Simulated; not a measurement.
Reactions of `CO[SiH2]N[SiH2]Cl`.

Computed with an electronic-structure code on PBE0-D4/def2-TZVP structures; ΔE is electronic, products minus reactants. CCSD(T)/CBS adds triple-zeta CCSD(T) − MP2 to the extrapolated MP2 energy (def2 sets, frozen cores). This one scheme is used for every species. DFT in def2-TZVPP. For Ge, Mg outer-core shells are correlated without core-valence functions, which leaves a few kJ/mol of doubt a bond. Scalar relativity is left out up to krypton. One conformer a species, not always the lowest.

```csv
reaction,CCSD(T)/CBS(def2) (kJ/mol)
`CO[SiH2]N[SiH2]Cl` + `[CH3][Mg][CH3]` → `C[SiH2]N[SiH2]Cl` + `C[O][Mg][CH3]`,?
`CO[SiH2]N[SiH2]Cl` + `OB(F)CF` → `CO[SiH2]B(O)F` + `FCN[SiH2]Cl`,?
`CO[SiH2]N[SiH2]Cl` + `C[CH2][AlH][SH]` → `[SiH3]N[SiH2]Cl` + `C[CH2][Al]([SH])[O]C`,-24
`CO[SiH2]N[SiH2]Cl` + `BCBN` → `NBC[SiH2]Cl` + `BN[SiH2]OC`,-61
`CO[SiH2]N[SiH2]Cl` + `BN[SiH2][SiH3]` → `BN([SiH2][SiH3])[SiH2]Cl` + `CO[SiH2]N`,16
`CO[SiH2]N[SiH2]Cl` + `CC(O)(F)F` → `COC(C)(F)F` + `O[SiH2]N[SiH2]Cl`,4
`CO[SiH2]N[SiH2]Cl` + `CO[SiH](O)F` → `CO[SiH2]O[SiH](O)F` + `CN[SiH2]Cl`,-76
`CO[SiH2]N[SiH2]Cl` + `NC[SiH3]` → `[SiH3]CN[SiH2]Cl` + `CO[SiH2]N`,?
`CO[SiH2]N[SiH2]Cl` + `CC[NH][GeH3]` → `CC[N]([GeH3])[SiH2]Cl` + `CO[SiH2]N`,-6
`CO[SiH2]N[SiH2]Cl` + `B[SiH]1CO1` → `Cl[SiH2][SiH]1CO1` + `BN[SiH2]OC`,-72
```

(1) Fill in the missing values. (Estimate.)

Largest T1 diagnostic: 0.018, for `B[SiH]1CO1`.

## Answers

(1) Computed: `CO[SiH2]N[SiH2]Cl` + `[CH3][Mg][CH3]` → `C[SiH2]N[SiH2]Cl` + `C[O][Mg][CH3]`: -31.5 kJ/mol; `CO[SiH2]N[SiH2]Cl` + `OB(F)CF` → `CO[SiH2]B(O)F` + `FCN[SiH2]Cl`: +140.6 kJ/mol; `CO[SiH2]N[SiH2]Cl` + `NC[SiH3]` → `[SiH3]CN[SiH2]Cl` + `CO[SiH2]N`: +6.4 kJ/mol.

Wall times of runs on species here (8 to 16 atoms): PBE0-D4/def2-TZVPP single point (28 runs), 0.85 to 8.5 s each on 2 to 4 threads, plus one NVIDIA H100 GPU for 5 of the runs; PBE0-D4/def2-TZVP vibrational analysis (16 runs), 28 s to 6.4 min each on 2 to 4 threads, plus one NVIDIA H100 GPU for 2 of the runs. They ran on various AMD EPYC, Arm Neoverse and Intel Xeon processors (where recorded). Some hosts and some GPUs were shared, so the times are rough. The program was a development build.
